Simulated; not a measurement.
An input meant for VF3 (charge 0, triplet).

```yaml
crystal:
  periodic: [false, false, false]
  atoms:
    - {symbol: V, position_ang: [-0.034865, -0.058041, 0.000359]}
    - {symbol: F, position_ang: [1.709624, 0.068476, 0.014098]}
    - {symbol: F, position_ang: [-0.749432, 1.538305, -0.024112]}
    - {symbol: F, position_ang: [-0.925327, -1.548741, 0.009665]}
basis:
  gaussian: {orbitals: def2-SVPD}
magnetization: {spin_polarized: true, initial_magnetization: 3}
hamiltonian: {xc: {name: LC-wPBE}}
scf: {lower_state_search: off}
output: {forces: true}
```

```sh
$ dft run in.yaml --threads 4 --pin off --events-out ev --progress --plain --max-ram 3916MiB
```

It prints (some lines left out):

```
Error: a molecule whose nuclei and cores have a total charge of 50 cannot have a net charge of 0 together with 3 unpaired electrons
```

In this input the number of unpaired electrons doesn't fit the electron count. The program refused the input.

Run time: the calculation behind this (4 atoms in its input) lasted 0.05 s of wall time on 4 threads of Intel Xeon Platinum 8488C. The host was shared, and the program was a development build.
